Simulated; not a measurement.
Reactions of ClFH$_{6}$O$_{2}$Si$_{3}$ (`F[Si](Cl)(O[SiH3])O[SiH3]`).

Isolated molecules relaxed with PBE0-D4/def2-TZVP; ΔE leaves out vibrations. CCSD(T)/CBS is the MP2 limit (def2-TZVPP, def2-QZVPP) plus CCSD(T) − MP2 in def2-TZVPP, frozen cores. This one scheme is used for every species, atoms too. Functionals use def2-TZVPP. B3LYP here is the variant with VWN-RPA as its local correlation; programs differ in this. Open shells (•) are unrestricted, without spin–orbit coupling. Spin–orbit coupling would lower the free atoms: a little for Cl, F, O, Si. Elements past krypton have def2 core potentials. Bonds to In are less sure, by a few kJ/mol each and by 10 to 20 or more in all where they break to atoms, as the def2 sets lack core-valence functions. One conformer a species, not always the lowest.

```tsv
reaction	B3LYP-D4 (kcal/mol)	ωB97M-V (kcal/mol)	r2SCAN-D4 (kcal/mol)
`F[Si](Cl)(O[SiH3])O[SiH3]` + `[NH2][In]([OH])[SH]` → `[NH2][In]([SH])[O][SiH3]` + `O[Si](F)(Cl)O[SiH3]`	1.0	-0.1	0.0
`F[Si](Cl)(O[SiH3])O[SiH3]` + `C[SiH](Cl)Cl` → `C[Si]([SiH3])(Cl)Cl` + `O[Si](F)(Cl)O[SiH3]`	25.5	25.9	23.9
`F[Si](Cl)(O[SiH3])O[SiH3]` + H–F → `F[Si](F)(O[SiH3])O[SiH3]` + HCl	-12.7	-12.3	-12.7
`F[Si](Cl)(O[SiH3])O[SiH3]` → Cl• + F• + 6 H• + 2 O• + 3 Si•	1150.8	1161.9	1159.3
`F[Si](Cl)(O[SiH3])O[SiH3]` + `[CH3][AlH2]` → `[AlH2][CH2][SiH3]` + `O[Si](F)(Cl)O[SiH3]`	24.4	22.6	22.3
`F[Si](Cl)(O[SiH3])O[SiH3]` + H₂O → `O[Si](F)(O[SiH3])O[SiH3]` + HCl	-3.4	-3.2	-3.2
`F[Si](Cl)(O[SiH3])O[SiH3]` + H–F → `F[Si](F)(Cl)O[SiH3]` + `O[SiH3]`	-2.8	-3.9	-4.5
`F[Si](Cl)(O[SiH3])O[SiH3]` + `BC1[SiH2]S1` → `B[Si](F)(Cl)O[SiH3]` + `[SiH3]OC1[SiH2]S1`	67.7	70.1	69.5
`F[Si](Cl)(O[SiH3])O[SiH3]` → `O[Si](F)(Cl)O[SiH3]` + `[SiH2]`	81.7	80.3	85.9
`F[Si](Cl)(O[SiH3])O[SiH3]` + `NN` → `NN[SiH3]` + `O[Si](F)(Cl)O[SiH3]`	16.3	15.3	15.2
```

Q: Give the CCSD(T)/CBS values in the same order. (Best estimate.)

A: the program gave: -0.2, 25.7, -12.1, 1165.9, 22.9, -2.9, -2.7, 70.5, 82.0, 16.4 kcal/mol.

Largest T1 diagnostic: 0.015, for `[NH2][In]([OH])[SH]`.

Wall times of runs on species here (2 to 14 atoms): CCSD(T)/def2-QZVPP single point (6 runs), 0.75 s to 6.2 min each on 2 threads; r2SCAN-D4/def2-TZVPP single point (21 runs), 0.45 to 23 s each on 2 to 4 threads, plus one NVIDIA H100 GPU for 4 of the runs; MP2/def2-QZVPP single point (15 runs), 2.7 to 32 s each on 2 to 4 threads, plus one NVIDIA H100 GPU for 5 of the runs; PBE0-D4/def2-TZVP vibrational analysis (14 runs), 0.8 s to 3.2 min each on 2 to 4 threads. They ran on various AMD EPYC, Arm Neoverse and Intel Xeon processors (where recorded). Some hosts and some GPUs were shared, so the times are rough. The program was a development build.
